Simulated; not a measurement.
Reactions of H$_{8}$OSi$_{4}$, SMILES `O[Si]1([SiH3])[SiH2][SiH2]1`.

Computed with an electronic-structure code on PBE0-D4/def2-TZVP structures; ΔE is electronic, products minus reactants. CBS: MP2 limit from def2 TZ/QZ plus the TZ coupled-cluster correction, frozen cores. This one scheme is used for every species. DFT in def2-TZVPP. For Se outer-core shells are correlated without core-valence functions, which leaves a few kJ/mol of doubt a bond. Scalar relativity is left out up to krypton. One conformer a species, not always the lowest.

| reaction | CCSD(T)/CBS(def2) (kcal/mol) |
| --- | --- |
| `O[Si]1([SiH3])[SiH2][SiH2]1` + `C[SiH2]Cl` → `[SiH3]C[SiH2]Cl` + `O[SiH]1[SiH2][SiH2]1` | ? |
| `O[Si]1([SiH3])[SiH2][SiH2]1` → `O[SiH]1[SiH2][SiH2]1` + `[SiH2]` | 60.7 |
| `O[Si]1([SiH3])[SiH2][SiH2]1` + CH₃NH₂ → `CN[SiH3]` + `O[SiH]1[SiH2][SiH2]1` | -6.1 |
| `O[Si]1([SiH3])[SiH2][SiH2]1` + `O=C(O)[SeH]` → `O=C([SeH])O[SiH3]` + `O[SiH]1[SiH2][SiH2]1` | -15.0 |
| `O[Si]1([SiH3])[SiH2][SiH2]1` + `N=C[O][AlH2]` → `[AlH2][O]/C=N\[SiH3]` + `O[SiH]1[SiH2][SiH2]1` | -6.2 |
| `O[Si]1([SiH3])[SiH2][SiH2]1` + `C=C[SiH](C)O` → `C=C[SiH](C)O[SiH3]` + `O[SiH]1[SiH2][SiH2]1` | -21.5 |
| `O[Si]1([SiH3])[SiH2][SiH2]1` + H₂ → `O[SiH]1[SiH2][SiH2]1` + SiH₄ | -0.5 |
| `O[Si]1([SiH3])[SiH2][SiH2]1` + `CNCF` → `CN([SiH3])CF` + `O[SiH]1[SiH2][SiH2]1` | ? |
| `O[Si]1([SiH3])[SiH2][SiH2]1` → `[SiH3][SiH]1O[SiH2][SiH2]1` | -35.6 |
| `O[Si]1([SiH3])[SiH2][SiH2]1` → `O[Si@@H]1[SiH2][Si@H]1[SiH3]` | ? |

Task: Fill in the missing values. (Best estimate.)

Result: the program gave: `O[Si]1([SiH3])[SiH2][SiH2]1` + `C[SiH2]Cl` → `[SiH3]C[SiH2]Cl` + `O[SiH]1[SiH2][SiH2]1`: +3.7 kcal/mol; `O[Si]1([SiH3])[SiH2][SiH2]1` + `CNCF` → `CN([SiH3])CF` + `O[SiH]1[SiH2][SiH2]1`: -5.3 kcal/mol; `O[Si]1([SiH3])[SiH2][SiH2]1` → `O[Si@@H]1[SiH2][Si@H]1[SiH3]`: -1.3 kcal/mol.

Largest T1 diagnostic: 0.015, for `O[Si]1([SiH3])[SiH2][SiH2]1`.

Wall-clock times of runs on species here (2 to 16 atoms): PBE0-D4/def2-TZVPP single point (19 runs), 0.05 to 8 s each on 2 to 4 threads, plus one NVIDIA H100 GPU for one of the runs; PBE0-D4/def2-TZVP vibrational analysis (13 runs), 0.15 s to 7.6 min each on 2 to 4 threads, plus one NVIDIA H100 GPU for one of the runs. They ran on various AMD EPYC, Arm Neoverse and Intel Xeon processors (where recorded). Some hosts and some GPUs were shared, and the program was a development build.
